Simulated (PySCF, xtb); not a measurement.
Al2(mu-OH)2(H)4 (Al2H6O2), SMILES [OH][AlH2].[OH][AlH2] (of the two monomers; the molecule is their bridged dimer), neutral, multiplicity 1.

GFN2-xTB in xtb at its own geometry gives an orbital gap of 6.05 eV and a dipole moment of 0.00 D.

Geometry optimised at PBE0-D3(BJ)/def2-SVP. The geometry has at least one imaginary mode, so it is a saddle point at that level. The isomer is the one that the SMILES or the coordinates give; other isomers of the formula were not compared.

Task: What does ωB97X/def2-TZVP (PySCF) give? (An estimate is asked for; the answer gives what the named calculation found.)

Result: gap 11.45 eV (levels -10.14 and 1.31 eV), dipole 0.00 D.
